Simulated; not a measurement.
Input file for Ga2(mu-OiPr)2(Me)4 (C10H26Ga2O2), SMILES [CH3][Ga]([CH3])[O]C(C)C.[CH3][Ga]([O]C(C)C)[CH3] (of the two monomers; the molecule is their bridged dimer), neutral, multiplicity 1, PBE-D3(BJ)/def2-SVP.

Input:
```yaml
crystal:
  periodic: [false, false, false]
  atoms:
    - {symbol: Ga, position_ang: [1.42056169, -0.60475647, 0.11248412]}
    - {symbol: Ga, position_ang: [-1.41975981, 0.61612721, 0.05075556]}
    - {symbol: O, position_ang: [0.48822520, 1.15735756, 0.00786067]}
    - {symbol: C, position_ang: [1.05671629, 2.44385120, -0.13666806]}
    - {symbol: C, position_ang: [0.20837525, 3.46458448, 0.61433480]}
    - {symbol: C, position_ang: [1.16783607, 2.81014731, -1.61533948]}
    - {symbol: H, position_ang: [2.06996777, 2.41649000, 0.30018624]}
    - {symbol: H, position_ang: [-0.79624531, 3.47271944, 0.18358921]}
    - {symbol: H, position_ang: [0.64182681, 4.45908049, 0.53884209]}
    - {symbol: H, position_ang: [0.13490427, 3.18326537, 1.66390061]}
    - {symbol: H, position_ang: [1.76554379, 2.06112069, -2.13325582]}
    - {symbol: H, position_ang: [0.17121376, 2.82934209, -2.05598049]}
    - {symbol: H, position_ang: [1.63467115, 3.78505353, -1.73410248]}
    - {symbol: C, position_ang: [2.23969491, -0.68591709, 1.97434717]}
    - {symbol: H, position_ang: [2.65363340, -1.67111260, 2.19699510]}
    - {symbol: H, position_ang: [1.49168742, -0.44945423, 2.73404216]}
    - {symbol: H, position_ang: [3.05277078, 0.03754861, 2.06729814]}
    - {symbol: C, position_ang: [2.20806582, -1.05176098, -1.71352142]}
    - {symbol: H, position_ang: [2.50560421, -2.10088025, -1.77179837]}
    - {symbol: H, position_ang: [3.10024216, -0.45371230, -1.91094051]}
    - {symbol: H, position_ang: [1.48409858, -0.85763536, -2.50788298]}
    - {symbol: O, position_ang: [-0.48724170, -1.14322908, 0.16658859]}
    - {symbol: C, position_ang: [-1.05788160, -2.43644882, 0.20317267]}
    - {symbol: C, position_ang: [-0.21479174, -3.34184592, 1.09482815]}
    - {symbol: C, position_ang: [-1.16368055, -3.00785033, -1.20926403]}
    - {symbol: H, position_ang: [-2.07283430, -2.34565631, 0.62739909]}
    - {symbol: H, position_ang: [0.79089163, -3.41415068, 0.67274113]}
    - {symbol: H, position_ang: [-0.65119472, -4.33571602, 1.16086474]}
    - {symbol: H, position_ang: [-0.14324776, -2.91365671, 2.09362883]}
    - {symbol: H, position_ang: [-1.75489967, -2.33703450, -1.83129819]}
    - {symbol: H, position_ang: [-0.16501232, -3.09360616, -1.63717899]}
    - {symbol: H, position_ang: [-1.63492510, -3.98767961, -1.19154119]}
    - {symbol: C, position_ang: [-2.21380702, 0.94178209, 1.89670468]}
    - {symbol: H, position_ang: [-3.01880929, 0.23141099, 2.09814837]}
    - {symbol: H, position_ang: [-2.63362057, 1.94489992, 1.99134056]}
    - {symbol: H, position_ang: [-1.45317458, 0.81479874, 2.66992464]}
    - {symbol: C, position_ang: [-2.23414476, 0.81416163, -1.80715400]}
    - {symbol: H, position_ang: [-1.51910098, 0.52154896, -2.57910148]}
    - {symbol: H, position_ang: [-2.54147430, 1.84429361, -1.99921800]}
    - {symbol: H, position_ang: [-3.12353994, 0.18898080, -1.91127009]}
basis:
  gaussian:
    orbitals: def2-SVP
hamiltonian:
  xc: pbe
  dispersion: d3bj
relax: {f_tol: 0.004, max_steps: 200}
```

Program output:

```
WARN dft: RAYON_NUM_THREADS=8 ignored (pool sized by the plan → 8); use --threads N
Functional definition: PBE
integrals: 0.91 GiB planned
4084 factors; their error is unknown
mean field: 4.18 GiB planned
mean field evaluation 1: about -119536.6379 eV, gradient 1.5e2 eV
mean field evaluation 2: about -119463.7876 eV, gradient 2.3e2 eV
mean field evaluation 4: about -119587.3415 eV, gradient 2.1e1 eV
mean field evaluation 8: about -119588.2503 eV, gradient 2.4e-1 eV
mean field evaluation 16: about -119588.0827 eV, gradient 3.2e-3 eV
mean field -119588.08270945 eV, -4394.7809798586 hartree, gradient 4.1e-5 eV, S^2 0.000000; 0 other end points of the search recorded, 0 dependent functions left out
the calculation of the forces begins
reference -119588.08276865 eV, -4394.7809820342 hartree; 82, 82 occupied and 280, 280 virtual orbitals, 4084 factors
relax step   1: F+E_penalty+E_count = -119589.24932104 eV  Δ(F+E_penalty+E_count) = +0.000e0 eV  max|allowed force component| = 1.011e0 eV/Å  Δτ_max = 0.0000 Å  (32 SCF iters, accepted)
these checks for a lower state are left out or cut short: starts, cluster_reference, orbital_swaps, neighbouring_geometries, increment
integrals: 0.91 GiB planned
4084 factors; their error is unknown
mean field: 4.18 GiB planned
mean field -119588.31149692 eV, -4394.7893876428 hartree, gradient 1.8e-5 eV, S^2 0.000000; 0 other end points of the search recorded, 0 dependent functions left out
the calculation of the forces begins
reference -119588.31155605 eV, -4394.7893898158 hartree; 82, 82 occupied and 280, 280 virtual orbitals, 4084 factors
relax step   2: F+E_penalty+E_count = -119589.48176594 eV  Δ(F+E_penalty+E_count) = -2.324e-1 eV  max|allowed force component| = 3.420e-1 eV/Å  Δτ_max = 0.0715 Å  (30 SCF iters, accepted)
these checks for a lower state are left out or cut short: starts, cluster_reference, orbital_swaps, neighbouring_geometries, increment
integrals: 0.91 GiB planned
4084 factors; their error is unknown
mean field: 4.18 GiB planned
mean field evaluation 32: about -119588.3334 eV, gradient 2.6e-4 eV
mean field -119588.33337478 eV, -4394.7901916395 hartree, gradient 1.8e-5 eV, S^2 0.000000; 0 other end points of the search recorded, 0 dependent functions left out
the calculation of the forces begins
reference -119588.33343382 eV, -4394.7901938091 hartree; 82, 82 occupied and 280, 280 virtual orbitals, 4084 factors
relax step   3: F+E_penalty+E_count = -119589.50589893 eV  Δ(F+E_penalty+E_count) = -2.413e-2 eV  max|allowed force component| = 7.213e-2 eV/Å  Δτ_max = 0.0283 Å  (31 SCF iters, accepted)
these checks for a lower state are left out or cut short: starts, cluster_reference, orbital_swaps, neighbouring_geometries, increment
integrals: 0.91 GiB planned
4084 factors; their error is unknown
mean field: 4.18 GiB planned
mean field -119588.33638188 eV, -4394.7903021485 hartree, gradient 1.8e-5 eV, S^2 0.000000; 0 other end points of the search recorded, 0 dependent functions left out
the calculation of the forces begins
reference -119588.33644097 eV, -4394.7903043198 hartree; 82, 82 occupied and 280, 280 virtual orbitals, 4084 factors
relax step   4: F+E_penalty+E_count = -119589.50804510 eV  Δ(F+E_penalty+E_count) = -2.146e-3 eV  max|allowed force component| = 3.263e-2 eV/Å  Δτ_max = 0.0162 Å  (31 SCF iters, accepted)
these checks for a lower state are left out or cut short: starts, cluster_reference, orbital_swaps, neighbouring_geometries, increment
integrals: 0.91 GiB planned
4084 factors; their error is unknown
mean field: 4.18 GiB planned
mean field -119588.33650059 eV, -4394.7903065108 hartree, gradient 1.8e-5 eV, S^2 0.000000; 0 other end points of the search recorded, 0 dependent functions left out
the calculation of the forces begins
reference -119588.33655967 eV, -4394.7903086819 hartree; 82, 82 occupied and 280, 280 virtual orbitals, 4084 factors
relax step   5: F+E_penalty+E_count = -119589.50915811 eV  Δ(F+E_penalty+E_count) = -1.113e-3 eV  max|allowed force component| = 4.186e-2 eV/Å  Δτ_max = 0.0294 Å  (31 SCF iters, accepted)
these checks for a lower state are left out or cut short: starts, cluster_reference, orbital_swaps, neighbouring_geometries, increment
integrals: 0.91 GiB planned
4084 factors; their error is unknown
mean field: 4.18 GiB planned
mean field -119588.33764106 eV, -4394.7903484224 hartree, gradient 1.9e-5 eV, S^2 0.000000; 0 other end points of the search recorded, 0 dependent functions left out
the calculation of the forces begins
reference -119588.33770014 eV, -4394.7903505935 hartree; 82, 82 occupied and 280, 280 virtual orbitals, 4084 factors
relax step   6: F+E_penalty+E_count = -119589.51106500 eV  Δ(F+E_penalty+E_count) = -1.907e-3 eV  max|allowed force component| = 3.480e-2 eV/Å  Δτ_max = 0.0418 Å  (30 SCF iters, accepted)
these checks for a lower state are left out or cut short: starts, cluster_reference, orbital_swaps, neighbouring_geometries, increment
integrals: 0.91 GiB planned
4084 factors; their error is unknown
mean field: 4.18 GiB planned
mean field -119588.33702284 eV, -4394.7903257030 hartree, gradient 1.9e-5 eV, S^2 0.000000; 0 other end points of the search recorded, 0 dependent functions left out
the calculation of the forces begins
reference -119588.33708183 eV, -4394.7903278710 hartree; 82, 82 occupied and 280, 280 virtual orbitals, 4084 factors
relax step   7: F+E_penalty+E_count = -119589.51238425 eV  Δ(F+E_penalty+E_count) = -1.319e-3 eV  max|allowed force component| = 4.458e-2 eV/Å  Δτ_max = 0.0581 Å  (30 SCF iters, accepted)
these checks for a lower state are left out or cut short: starts, cluster_reference, orbital_swaps, neighbouring_geometries, increment
integrals: 0.91 GiB planned
4084 factors; their error is unknown
mean field: 4.18 GiB planned
mean field evaluation 64: about -119588.5109 eV, gradient 1.1e0 eV
mean field -119588.33631059 eV, -4394.7902995283 hartree, gradient 1.8e-5 eV, S^2 0.000000; 0 other end points of the search recorded, 0 dependent functions left out
the calculation of the forces begins
reference -119588.33636952 eV, -4394.7903016941 hartree; 82, 82 occupied and 280, 280 virtual orbitals, 4084 factors
relax step   8: F+E_penalty+E_count = -119589.51276897 eV  Δ(F+E_penalty+E_count) = -3.847e-4 eV  max|allowed force component| = 3.444e-2 eV/Å  Δτ_max = 0.0197 Å  (31 SCF iters, accepted)
these checks for a lower state are left out or cut short: starts, cluster_reference, orbital_swaps, neighbouring_geometries, increment
integrals: 0.91 GiB planned
4084 factors; their error is unknown
mean field: 4.18 GiB planned
mean field -119588.33580103 eV, -4394.7902808026 hartree, gradient 1.8e-5 eV, S^2 0.000000; 0 other end points of the search recorded, 0 dependent functions left out
the calculation of the forces begins
reference -119588.33585992 eV, -4394.7902829667 hartree; 82, 82 occupied and 280, 280 virtual orbitals, 4084 factors
relax step   9: F+E_penalty+E_count = -119589.51290976 eV  Δ(F+E_penalty+E_count) = -1.408e-4 eV  max|allowed force component| = 7.573e-3 eV/Å  Δτ_max = 0.0145 Å  (32 SCF iters, accepted)
these checks for a lower state are left out or cut short: starts, cluster_reference, orbital_swaps, neighbouring_geometries, increment
integrals: 0.91 GiB planned
4084 factors; their error is unknown
mean field: 4.18 GiB planned
mean field -119588.33564494 eV, -4394.7902750662 hartree, gradient 2.0e-5 eV, S^2 0.000000; 0 other end points of the search recorded, 0 dependent functions left out
the calculation of the forces begins
reference -119588.33570382 eV, -4394.7902772299 hartree; 82, 82 occupied and 280, 280 virtual orbitals, 4084 factors
relax step  10: F+E_penalty+E_count = -119589.51293732 eV  Δ(F+E_penalty+E_count) = -2.756e-5 eV  max|allowed force component| = 3.387e-3 eV/Å  Δτ_max = 0.0048 Å  (24 SCF iters, accepted)
integrals: 0.91 GiB planned
4084 factors; their error is unknown
mean field: 4.18 GiB planned
mean field evaluation 96: about -119588.3356 eV, gradient 9.4e-2 eV
mean field -119588.33564494 eV, -4394.7902750662 hartree, gradient 2.1e-5 eV, S^2 0.000000; 1 other end points of the search recorded, 0 dependent functions left out
the calculation of the forces begins
reference -119588.33570382 eV, -4394.7902772299 hartree; 82, 82 occupied and 280, 280 virtual orbitals, 4084 factors
Total energy: -119589.51299619 eV, -4394.8335419268 hartree
Atom 0 at     1.424631    -0.570825     0.190453 Å, force    -0.000188     0.000109     0.000960 eV/Å
Atom 1 at    -1.422700     0.592041     0.127318 Å, force     0.000451     0.000614     0.000697 eV/Å
Atom 2 at     0.474333     1.169666     0.135639 Å, force     0.003108    -0.002806    -0.000930 eV/Å
Atom 3 at     1.028247     2.452414    -0.155073 Å, force     0.000963    -0.000153     0.000377 eV/Å
Atom 4 at     0.216655     3.533242     0.556909 Å, force    -0.000935    -0.000486    -0.002112 eV/Å
Atom 5 at     1.114204     2.685214    -1.665126 Å, force    -0.001286    -0.000432     0.000705 eV/Å
Atom 6 at     2.062540     2.463194     0.264374 Å, force     0.000919     0.001192     0.000139 eV/Å
Atom 7 at    -0.821031     3.564051     0.160347 Å, force     0.000221     0.000198    -0.000042 eV/Å
Atom 8 at     0.664174     4.535625     0.403920 Å, force     0.000456     0.000750     0.000042 eV/Å
Atom 9 at     0.164225     3.331077     1.644297 Å, force    -0.000237    -0.000351     0.001190 eV/Å
Atom 10 at     1.696781     1.880166    -2.154133 Å, force     0.000432    -0.000672    -0.000416 eV/Å
Atom 11 at     0.100192     2.695420    -2.114659 Å, force     0.000052     0.000072    -0.000371 eV/Å
Atom 12 at     1.603514     3.654466    -1.891442 Å, force     0.001051     0.001520    -0.000676 eV/Å
Atom 13 at     2.283316    -0.727811     1.967842 Å, force     0.001088     0.001371    -0.002658 eV/Å
Atom 14 at     2.740586    -1.726801     2.116561 Å, force     0.000258    -0.000278     0.000583 eV/Å
Atom 15 at     1.530638    -0.562843     2.763934 Å, force    -0.000822     0.000533     0.000061 eV/Å
Atom 16 at     3.084885     0.029982     2.086717 Å, force     0.000702    -0.000262     0.001818 eV/Å
Atom 17 at     2.176675    -1.009734    -1.594011 Å, force    -0.001918     0.002127     0.002460 eV/Å
Atom 18 at     2.467593    -2.078651    -1.653464 Å, force     0.000222    -0.000100     0.000405 eV/Å
Atom 19 at     3.084632    -0.408159    -1.805179 Å, force     0.001092    -0.000196    -0.001174 eV/Å
Atom 20 at     1.431503    -0.807662    -2.388799 Å, force     0.000878    -0.000149    -0.000350 eV/Å
Atom 21 at    -0.471739    -1.140454     0.298113 Å, force    -0.003387     0.002554    -0.001161 eV/Å
Atom 22 at    -1.028571    -2.450071     0.190306 Å, force    -0.000929     0.000240     0.000322 eV/Å
Atom 23 at    -0.212327    -3.424300     1.037893 Å, force     0.000951     0.000109    -0.002289 eV/Å
Atom 24 at    -1.126189    -2.887673    -1.272841 Å, force     0.001358     0.000452     0.000643 eV/Å
Atom 25 at    -2.059674    -2.401435     0.614898 Å, force    -0.000722    -0.001201     0.000401 eV/Å
Atom 26 at     0.822360    -3.510848     0.641779 Å, force    -0.000203    -0.000256    -0.000130 eV/Å
Atom 27 at    -0.661595    -4.437465     1.027224 Å, force    -0.000323    -0.000772     0.000125 eV/Å
Atom 28 at    -0.151643    -3.074850     2.086808 Å, force     0.000300     0.000519     0.001228 eV/Å
Atom 29 at    -1.711385    -2.155935    -1.863380 Å, force    -0.000580     0.000685    -0.000514 eV/Å
Atom 30 at    -0.115630    -2.961843    -1.724148 Å, force    -0.000213    -0.000049    -0.000305 eV/Å
Atom 31 at    -1.618442    -3.877674    -1.360445 Å, force    -0.001030    -0.001624    -0.000451 eV/Å
Atom 32 at    -2.261444     0.988966     1.876613 Å, force    -0.001196    -0.001848    -0.002422 eV/Å
Atom 33 at    -3.059833     0.253798     2.106820 Å, force    -0.000765     0.000556     0.001821 eV/Å
Atom 34 at    -2.719247     1.998579     1.893392 Å, force    -0.000215     0.000335     0.000435 eV/Å
Atom 35 at    -1.499290     0.934329     2.678889 Å, force     0.000778    -0.000546     0.000111 eV/Å
Atom 36 at    -2.194598     0.785245    -1.691829 Å, force     0.001924    -0.002195     0.002680 eV/Å
Atom 37 at    -1.457743     0.477041    -2.459859 Å, force    -0.000873     0.000090    -0.000380 eV/Å
Atom 38 at    -2.487483     1.836264    -1.892609 Å, force    -0.000223     0.000264     0.000474 eV/Å
Atom 39 at    -3.103975     0.160716    -1.809591 Å, force    -0.001161     0.000084    -0.001299 eV/Å
Dipole moment:    -0.000605    -0.004685    -0.071018 e Å
```

The run converged.
